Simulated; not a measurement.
**Molecular dynamics of C$_{3}$H$_{10}$N$_{2}$Si**

input.yaml

```yaml
crystal:
  periodic: [false, false, false]
  atoms:
    - { symbol: "N", position_ang: [-1.166133, -1.693363, -0.015143] }
    - { symbol: C, position_ang: [-0.072616, -0.809926, -0.253478] }
    - { symbol: C, position_ang: [1.298035, -1.214729, 0.34574] }
    - { symbol: C, position_ang: [1.745855, 0.20246, 0.774157] }
    - { symbol: "N", position_ang: [-0.156021, 0.57711, 0.352903] }
    - { symbol: Si, position_ang: [-0.908251, 2.017776, -0.400204] }
    - { symbol: H, position_ang: [-1.391978, -1.879318, 0.952752] }
    - { symbol: H, position_ang: [-1.96797, -1.628932, -0.626161] }
    - { symbol: H, position_ang: [0.02541, -0.685994, -1.338855] }
    - { symbol: H, position_ang: [1.926743, -1.730215, -0.387293] }
    - { symbol: H, position_ang: [1.179071, -1.875268, 1.21212] }
    - { symbol: H, position_ang: [2.302328, 0.737647, -0.015927] }
    - { symbol: H, position_ang: [0.502358, 0.655645, 1.281264] }
    - { symbol: H, position_ang: [-0.336084, 3.226452, 0.275873] }
    - { symbol: H, position_ang: [-0.599334, 2.05852, -1.875763] }
    - { symbol: H, position_ang: [-2.404617, 2.019336, -0.237685] }
basis:
  gaussian: { orbitals: "6-31G" }
hamiltonian:
  xc: b3lyp
  dispersion: d4
md:
  timestep: 0.5
  n_steps: 109
  ensemble: nve
  temperature: 100.0
  initial_velocities: maxwell_boltzmann
  seed: 5730
```

Run as:

```bash
$ dft run input.yaml --threads 1 --pin off --max-ram 2048MiB --backend cpu --events-out ev --progress --plain --runs-dir out
```

It starts at the highest image of a converged band. Of that band: Neighbouring images differ by up to 1.9 eV, so the band resolves the path poorly. A vibrational analysis at the climbing image gives one clearly imaginary mode, 1050i cm⁻¹: a first-order saddle point.

Output, in part (step lines, the closing report, with atoms numbered from 0):

```
md step     0: t =     0.00 fs  T =   100.0 K  F+E_penalty+E_count = -14125.21750146 eV  E_kin = 0.180964 eV  conserved = -14125.03653746 eV  (28 SCF iters)
md step     1: t =     0.50 fs  T =    97.7 K  F+E_penalty+E_count = -14125.21326042 eV  E_kin = 0.176793 eV  conserved = -14125.03646692 eV  (26 SCF iters)
md step     2: t =     1.00 fs  T =    90.9 K  F+E_penalty+E_count = -14125.20075780 eV  E_kin = 0.164487 eV  conserved = -14125.03627101 eV  (27 SCF iters)
md step     3: t =     1.50 fs  T =    81.3 K  F+E_penalty+E_count = -14125.18305704 eV  E_kin = 0.147041 eV  conserved = -14125.03601601 eV  (27 SCF iters)
md step     4: t =     2.00 fs  T =    70.9 K  F+E_penalty+E_count = -14125.16415355 eV  E_kin = 0.128370 eV  conserved = -14125.03578320 eV  (26 SCF iters)
md step     5: t =     2.50 fs  T =    61.9 K  F+E_penalty+E_count = -14125.14770108 eV  E_kin = 0.112061 eV  conserved = -14125.03564050 eV  (25 SCF iters)
md step     6: t =     3.00 fs  T =    55.4 K  F+E_penalty+E_count = -14125.13594995 eV  E_kin = 0.100331 eV  conserved = -14125.03561866 eV  (25 SCF iters)
md step     7: t =     3.50 fs  T =    51.7 K  F+E_penalty+E_count = -14125.12926679 eV  E_kin = 0.093565 eV  conserved = -14125.03570158 eV  (25 SCF iters)
[... lines left out ...]
Total energy: -14125.38116230 eV, -519.0981831873 hartree
Atom 0 at    -1.158514    -1.629355     0.045435 Å, force    -0.783728    -0.696664    -1.002178 eV/Å
Atom 1 at    -0.041975    -0.840414    -0.286112 Å, force    -0.687945     0.518577     0.777995 eV/Å
Atom 2 at     1.309453    -1.242946     0.301894 Å, force    -0.379984     0.229091     0.505245 eV/Å
Atom 3 at     1.678188     0.235672     0.711626 Å, force     0.284788     0.641174    -0.484388 eV/Å
Atom 4 at    -0.139169     0.524812     0.483616 Å, force     0.773952     1.007251    -0.211875 eV/Å
Atom 5 at    -0.882405     2.048075    -0.424853 Å, force     0.353276    -1.438592     0.575622 eV/Å
Atom 6 at    -1.062093    -2.393928     0.673016 Å, force     0.245055    -0.405450     0.450803 eV/Å
Atom 7 at    -2.032667    -1.616861    -0.467790 Å, force     0.379798     0.210093    -0.023212 eV/Å
Atom 8 at     0.017960    -0.509505    -1.326851 Å, force    -0.039116    -0.378847    -0.159626 eV/Å
Atom 9 at     2.024910    -1.792993    -0.318414 Å, force    -0.198339     0.125832    -0.291872 eV/Å
Atom 10 at     1.131869    -1.858900     1.203456 Å, force     0.099318     0.049608    -0.087722 eV/Å
Atom 11 at     1.990148     0.725240    -0.264422 Å, force     0.047780    -0.175860     0.343083 eV/Å
Atom 12 at    -0.365744     0.385776     1.484588 Å, force    -0.352889     0.197908    -0.877968 eV/Å
Atom 13 at    -0.514316     3.295935     0.274857 Å, force     0.097417     0.216519     0.226304 eV/Å
Atom 14 at    -0.320522     2.045022    -1.823563 Å, force     0.012876    -0.126513     0.215603 eV/Å
Atom 15 at    -2.388653     1.914944    -0.509522 Å, force     0.147741     0.025873     0.044185 eV/Å
Dipole moment:    -0.893043    -0.222074    -0.421763 e Å
```

The steps, from the saved trajectory:

```json
{"time (fs)": "0.0", "T (K)": "100", "potential energy less start (eV)": "0.000", "conserved less start (meV/atom)": "0.00"}
{"time (fs)": "1.5", "T (K)": "81", "potential energy less start (eV)": "0.034", "conserved less start (meV/atom)": "0.03"}
{"time (fs)": "3.0", "T (K)": "55", "potential energy less start (eV)": "0.082", "conserved less start (meV/atom)": "0.06"}
{"time (fs)": "4.5", "T (K)": "49", "potential energy less start (eV)": "0.092", "conserved less start (meV/atom)": "0.04"}
{"time (fs)": "6.0", "T (K)": "46", "potential energy less start (eV)": "0.098", "conserved less start (meV/atom)": "0.04"}
{"time (fs)": "7.5", "T (K)": "48", "potential energy less start (eV)": "0.095", "conserved less start (meV/atom)": "0.04"}
{"time (fs)": "9.0", "T (K)": "53", "potential energy less start (eV)": "0.085", "conserved less start (meV/atom)": "0.03"}
{"time (fs)": "10.5", "T (K)": "50", "potential energy less start (eV)": "0.091", "conserved less start (meV/atom)": "0.04"}
{"time (fs)": "12.0", "T (K)": "51", "potential energy less start (eV)": "0.090", "conserved less start (meV/atom)": "0.05"}
{"time (fs)": "13.5", "T (K)": "62", "potential energy less start (eV)": "0.069", "conserved less start (meV/atom)": "0.03"}
{"time (fs)": "15.0", "T (K)": "69", "potential energy less start (eV)": "0.056", "conserved less start (meV/atom)": "0.03"}
{"time (fs)": "16.5", "T (K)": "71", "potential energy less start (eV)": "0.053", "conserved less start (meV/atom)": "0.04"}
{"time (fs)": "18.0", "T (K)": "76", "potential energy less start (eV)": "0.043", "conserved less start (meV/atom)": "0.04"}
{"time (fs)": "19.5", "T (K)": "92", "potential energy less start (eV)": "0.015", "conserved less start (meV/atom)": "0.05"}
{"time (fs)": "21.0", "T (K)": "122", "potential energy less start (eV)": "-0.039", "conserved less start (meV/atom)": "0.03"}
{"time (fs)": "22.5", "T (K)": "149", "potential energy less start (eV)": "-0.089", "conserved less start (meV/atom)": "0.03"}
{"time (fs)": "24.0", "T (K)": "168", "potential energy less start (eV)": "-0.122", "conserved less start (meV/atom)": "0.03"}
{"time (fs)": "25.5", "T (K)": "180", "potential energy less start (eV)": "-0.144", "conserved less start (meV/atom)": "0.03"}
{"time (fs)": "27.0", "T (K)": "190", "potential energy less start (eV)": "-0.163", "conserved less start (meV/atom)": "0.03"}
{"time (fs)": "28.5", "T (K)": "204", "potential energy less start (eV)": "-0.187", "conserved less start (meV/atom)": "0.03"}
{"time (fs)": "30.0", "T (K)": "220", "potential energy less start (eV)": "-0.217", "conserved less start (meV/atom)": "0.01"}
{"time (fs)": "31.5", "T (K)": "214", "potential energy less start (eV)": "-0.206", "conserved less start (meV/atom)": "0.02"}
{"time (fs)": "33.0", "T (K)": "191", "potential energy less start (eV)": "-0.164", "conserved less start (meV/atom)": "0.04"}
{"time (fs)": "34.5", "T (K)": "174", "potential energy less start (eV)": "-0.134", "conserved less start (meV/atom)": "0.04"}
{"time (fs)": "36.0", "T (K)": "169", "potential energy less start (eV)": "-0.124", "conserved less start (meV/atom)": "0.04"}
{"time (fs)": "37.5", "T (K)": "176", "potential energy less start (eV)": "-0.138", "conserved less start (meV/atom)": "0.04"}
{"time (fs)": "39.0", "T (K)": "191", "potential energy less start (eV)": "-0.164", "conserved less start (meV/atom)": "0.01"}
{"time (fs)": "40.5", "T (K)": "186", "potential energy less start (eV)": "-0.155", "conserved less start (meV/atom)": "0.02"}
{"time (fs)": "42.0", "T (K)": "176", "potential energy less start (eV)": "-0.137", "conserved less start (meV/atom)": "0.05"}
{"time (fs)": "43.5", "T (K)": "188", "potential energy less start (eV)": "-0.158", "conserved less start (meV/atom)": "0.01"}
{"time (fs)": "45.0", "T (K)": "179", "potential energy less start (eV)": "-0.144", "conserved less start (meV/atom)": "0.01"}
{"time (fs)": "46.5", "T (K)": "155", "potential energy less start (eV)": "-0.099", "conserved less start (meV/atom)": "0.05"}
{"time (fs)": "48.0", "T (K)": "154", "potential energy less start (eV)": "-0.097", "conserved less start (meV/atom)": "0.03"}
{"time (fs)": "49.5", "T (K)": "155", "potential energy less start (eV)": "-0.100", "conserved less start (meV/atom)": "0.01"}
{"time (fs)": "51.0", "T (K)": "148", "potential energy less start (eV)": "-0.086", "conserved less start (meV/atom)": "0.06"}
{"time (fs)": "52.5", "T (K)": "170", "potential energy less start (eV)": "-0.125", "conserved less start (meV/atom)": "0.03"}
{"time (fs)": "54.0", "T (K)": "190", "potential energy less start (eV)": "-0.163", "conserved less start (meV/atom)": "0.00"}
```

The run went to its last step. The conserved energy stayed within 0.06 meV per atom of its start (net change 0.018 meV per atom), so the integration is sound. The kinetic energy rose, since the run started high on the potential surface and went downhill. A run of 0.054 ps of so small a system gives no equilibrium averages. The orbitals stay closed-shell, which can raise the energy where a bond breaks towards radicals; this wasn't checked here. Limits of this set-up: no polarisation functions.

Between its relaxed ends the band would form N5–H13 and break C4–H13. These pairs go: N5–H13 1.14 → 1.04 Å, C4–H13 1.42 → 2.19 Å. In the last frame they stand as after the step (other bonds may differ from the relaxed reactants and products). It ends as one piece, C3H10N2Si. Pairs count as bonded within 1.25 times the sum of covalent radii (0.12 Å more for H–H).

Last frame:

```xyz
16
Properties=species:S:1:pos:R:3
N -1.159 -1.629 0.045
C -0.042 -0.840 -0.286
C 1.310 -1.243 0.302
C 1.678 0.236 0.712
N -0.139 0.525 0.484
Si -0.882 2.048 -0.425
H -1.062 -2.394 0.673
H -2.033 -1.617 -0.468
H 0.018 -0.509 -1.327
H 2.025 -1.793 -0.318
H 1.132 -1.859 1.204
H 1.990 0.725 -0.264
H -0.366 0.386 1.485
H -0.514 3.296 0.275
H -0.321 2.045 -1.824
H -2.389 1.915 -0.509
```

The run took 9.4 min on 1 thread of Arm Neoverse V2, with other jobs on the host, peak memory 0.2 GiB.
